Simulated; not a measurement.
Question: Valence configurations of Sg (all share [Rn]). Method: scalar-relativistic Kohn-Sham, PBEsol, spin-unpolarised, spherical densities, point nucleus; computed with a radial shooting solver on a logarithmic mesh with Libxc functionals. Order these by energy: 5f14 6d3 7s2 7p1; 5f13 6d4 7s2 7p1; 5f14 6d4 7s2; 5f14 6d4 7s1.5 7p0.5; 5f12 6d4 7s1.5 7p2.5; 5f10 6d6 7s2 7p2; 5f12 6d3.5 7s2 7p2.5; 5f14 6d4 7s1 7p1; 5f12 6d4 7s2 7p2; 5f10 6d6 7s1 7p3.

Answer: From the lowest, in eV above it: 5f14 6d4 7s2 0.000; 5f14 6d4 7s1.5 7p0.5 2.962; 5f14 6d3 7s2 7p1 3.237; 5f14 6d4 7s1 7p1 6.040; 5f13 6d4 7s2 7p1 32.472; 5f12 6d4 7s2 7p2 73.124; 5f12 6d3.5 7s2 7p2.5 77.177; 5f12 6d4 7s1.5 7p2.5 77.231; 5f10 6d6 7s2 7p2 156.89; 5f10 6d6 7s1 7p3 165.83. NIST lists [Rn] 5f14 6d4 7s2 as the ground configuration; this level of theory agrees among the configurations tried. The energies are those of spherical spin-averaged densities, not of single terms.

Time and hardware: 10 timed runs behind this took 0.27 to 0.32 s of wall time each (median 0.29 s), on one thread (processor not recorded).
